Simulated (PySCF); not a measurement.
Compound: (OMe)3Hf-O-SiH3, C3H12HfO4Si (singlet state).
Bonds: Hf1–O2, Hf1–O4, Hf1–O6, Hf1–O8, O2–C3, O4–C5, O6–C7, O8–Si9. Hydrogens: H10, H11, H12 on C3; H13, H14, H15 on C5; H16, H17, H18 on C7; H19, H20, H21 on Si9.

Computed with PySCF 2.14.0, PBE0-D3(BJ)/def2-SVP geometry optimisation, gas phase, def2 core potentials past Kr.

(1) Give the optimised bond lengths and angles.

## Answers

(1) 
```csv
bond,length (Å)
"Hf1–O2, Hf1–O4, Hf1–O6",1.930
Hf1–O8,1.970
"O2–C3, O4–C5, O6–C7",1.381
C3–H10 and 8 like bonds,1.105
O8–Si9,1.650
"Si9–H19, Si9–H20, Si9–H21",1.496
```

Bonds in one row agree within 0.01 Å and their mean is given. A selection of angles:
```csv
angle,degrees
O2–Hf1–O4,109.5
O2–Hf1–O8,109.1
Hf1–O2–C3,177.4
Hf1–O4–C5,175.7
Hf1–O8–Si9,178.7
```

The 4 Hf–O bonds span 1.929 Å (Hf1–O4) to 1.970 Å (Hf1–O8), a spread of 0.041 Å. All 3 C–O bonds measure 1.381 Å. Hf1 (hafnium bonded to 4 O) is tetrahedral (angles from 109.1° to 109.9°). Si9 (silicon bonded to O and 3 H) is tetrahedral (angles from 108.4° to 110.6°).

PBE0-D3(BJ)/def2-SVP frequencies: not computed here.

Time: 12 min wall; peak memory 1.2 GiB. Hardware: one thread of an Arm Neoverse V2 (shared host). That covers the optimisation of the geometry.
